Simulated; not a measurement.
Computed order of ionisation of copernicium. At each step one electron was removed from each of the four highest sub-shells of the ion before, moves of one valence electron (up to charge 6) and the configuration listed by NIST were tried, and the lowest configuration was kept. Level of theory: Dirac Kohn-Sham, relativistic LDA (MacDonald-Vosko exchange, VWN5 correlation), spin-unpolarised, spherical densities, finite nucleus; Fermi nuclear charge, rms radius of each element as measured or else 0.836 A^(1/3) + 0.57 fm (a radial shooting solver on a logarithmic mesh with Libxc functionals). Sub-shells are occupied by j as written (lower j first in brackets).

| species | lowest configuration found | margin to the next tried (eV) | IE (eV) |
|---|---|---|---|
| Cn28+ | [Hg] 5f(5/2: 4, 7/2: 0) | 1.958 | 768.78 |
| Cn29+ | [Xe] 4f14 5d10 5f(5/2: 4, 7/2: 0) 6s1 | 3.521 | 797.36 |
| Cn30+ | [Xe] 4f14 5d10 5f(5/2: 4, 7/2: 0) | 7.065 | 836.81 |
| Cn31+ | [Xe] 4f14 5d10 5f(5/2: 3, 7/2: 0) | 197.78 | 875.32 |
| Cn32+ | [Xe] 4f14 5d10 5f(5/2: 2, 7/2: 0) | 198.54 | 914.35 |
| Cn33+ | [Xe] 4f14 5d10 5f(5/2: 1, 7/2: 0) | 199.26 | 953.89 |
| Cn34+ | [Xe] 4f14 5d10 | 199.94 | 1194.5 |
| Cn35+ | [Xe] 4f14 5d(3/2: 4, 5/2: 5) | 38.373 | 1236.3 |
| Cn36+ | [Xe] 4f14 5d(3/2: 4, 5/2: 4) | 38.971 | 1278.5 |
| Cn37+ | [Xe] 4f14 5d(3/2: 4, 5/2: 3) | 39.574 | 1321.0 |
| Cn38+ | [Xe] 4f14 5d(3/2: 4, 5/2: 2) | 40.182 | 1363.8 |
| Cn39+ | [Xe] 4f14 5d(3/2: 4, 5/2: 1) | 40.797 | 1407.0 |

Spin polarisation and multiplet splitting are left out, so open shells lie too high by an amount that depends on their filling.

Run times: 13 timed runs behind this took 0.19 to 0.26 s of wall time each (median 0.21 s), on one thread (processor not recorded).
